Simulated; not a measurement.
ClFGeH$_{4}$Si, SMILES `[F][GeH2][SiH2]Cl`. Total charge 0; spin multiplicity 1.

```xyz
8

F     0.001    0.511    2.267
Ge   -0.689   -0.351    0.913
Si    0.516    0.360   -1.023
Cl    2.425   -0.398   -0.949
H    -0.520   -1.845    1.233
H    -2.178    0.042    0.884
H    -0.146   -0.157   -2.247
H     0.592    1.839   -1.078
```

(1) List the harmonic frequencies (cm⁻¹, unscaled) at PBE0-D4/def2-TZVP. (Best estimate.)

(2) Is this a minimum?

(3) Give the ideal-gas thermochemistry at 298.15 K and 1 bar (rigid rotor, harmonic oscillator; point group C1, symmetry number 1).

(4) And at 400, 500, 600, 800 and 1000 K?

Results:

(1) The calculation gave: 36, 95, 148, 337, 411, 488, 556, 656, 679, 693, 768, 813, 859, 930, 2142, 2160, 2228, 2247.

(2) Yes, all 18 modes are real.

(3) Zero-point energy 97.2 kJ/mol; H(298) − E = 117.6 kJ/mol; entropy 360.5 J/(mol·K), of which translation 172.1, rotation 118.0, vibration 70.4; G(298) − E = 10.1 kJ/mol. Modes under 100 cm⁻¹ are hindered rotations or soft bends, so the harmonic entropy is rough.

(4) 
```tsv
T (K)	H − E (kJ/mol)	S (J/mol/K)	G − E (kJ/mol)
400	128.8	392.7	-28.3
500	141.1	420.2	-69.0
600	154.4	444.4	-112.3
800	183.2	485.7	-205.4
1000	214.0	520.1	-306.1
```

Wall times of runs on this molecule (8 atoms): PBE0-D4/def2-TZVP relaxation, 24 s; PBE0-D4/def2-TZVP vibrational analysis, 72 s. They ran on 4 threads of Arm Neoverse V2 (where recorded). Some hosts were shared with other jobs. The program was a development build.
